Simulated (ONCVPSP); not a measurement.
**Logarithmic derivatives: erbium (Er), ONCV**

ONCVPSP 4.0.1 input, shortened (lines: element, Z, core and valence counts, functional; n l f; lmax; l rc ep ncon nbas qcut; lloc lpopt rc5 dvloc0; l nproj debl; icmod fcfact rcfact), PBEsol, scalar-relativistic:

```
  Er 68.00    9    4  -116133      upf
    1    0    2.00
    2    0    2.00
    2    1    6.00
    3    0    2.00
    3    1    6.00
    3    2   10.00
    4    0    2.00
    4    1    6.00
    4    2   10.00
    4    3   12.00
    5    0    2.00
    5    1    6.00
    6    0    2.00
    3
    0    2.45    0.00    4    7    5.80
    1    2.10    0.00    5    9    7.40
    2    2.10    0.27    4    8    5.40
    3    1.20    0.00    4    8   15.30
    4    5    1.20    0.00
    0    2    2.40
    1    1    1.60
    2    3    1.30
    3    2    0.90
    1    0.55    0.00
```

In the d channel the program set the typed energies aside and used 0.050, 1.350, 2.650 Ha.

The phase is arctan(r·R′/R) of the radial function R(r), unwrapped; energies in Ha, scanned from -3 to 5 Ha. A pole is an energy at which the radial function vanishes at the test radius. The pseudo phase is shifted by a multiple of π to meet the all-electron one at the reference energy, and phase errors are pseudo minus all-electron; the curves can meet again beyond the range given. Levels narrower than the energy grid can be missing from the lists of poles.

**Question.** For each channel, where are the poles, and over which energies does the pseudopotential scatter like the atom?

**Answer.**

```json
{"channel": "s", "radius (bohr)": "2.48", "reference energy (Ha)": "-0.14", "poles, all-electron": "-1.84, 2.19", "poles, pseudo": "-1.84, 0.86, 2.25", "unbroken range about the reference energy with phases within 0.05 rad": "below 0.8", "phase error 1 Ha above the reference energy (rad)": "-0.305"}
{"channel": "p", "radius (bohr)": "2.13", "reference energy (Ha)": "-0.97", "poles, all-electron": "-0.51", "poles, pseudo": "-0.52, 2.73", "unbroken range about the reference energy with phases within 0.05 rad": "below 0.6", "phase error 1 Ha above the reference energy (rad)": "-0.012"}
{"channel": "d", "radius (bohr)": "2.13", "reference energy (Ha)": "0.05", "poles, all-electron": "1.23", "poles, pseudo": "1.23", "unbroken range about the reference energy with phases within 0.05 rad": "the whole range", "phase error 1 Ha above the reference energy (rad)": "+0.000"}
{"channel": "f", "radius (bohr)": "1.22", "reference energy (Ha)": "-0.12", "poles, all-electron": "0.64", "poles, pseudo": "0.64", "unbroken range about the reference energy with phases within 0.05 rad": "the whole range", "phase error 1 Ha above the reference energy (rad)": "+0.000"}
```

Note: no bound ghost flagged; GHOST(+) flagged for s at 22.9 eV.

Phases in the f channel:

```tsv
E (Ha)	all-electron	pseudo
-2.98	1.106	1.107
-2.54	1.045	1.045
-2.10	0.954	0.954
-1.66	0.799	0.799
-1.22	0.493	0.493
-0.78	-0.158	-0.158
-0.34	-0.928	-0.928
0.10	-1.335	-1.335
0.54	-1.539	-1.539
0.98	-1.667	-1.667
1.42	-1.766	-1.766
1.86	-1.856	-1.856
2.30	-1.952	-1.951
2.74	-2.064	-2.063
3.18	-2.212	-2.209
3.62	-2.419	-2.414
4.06	-2.719	-2.709
4.50	-3.116	-3.098
4.94	-3.525	-3.503
```

Time and hardware: the ONCVPSP run behind this took 4.9 s (wall time) on one thread (processor not recorded).
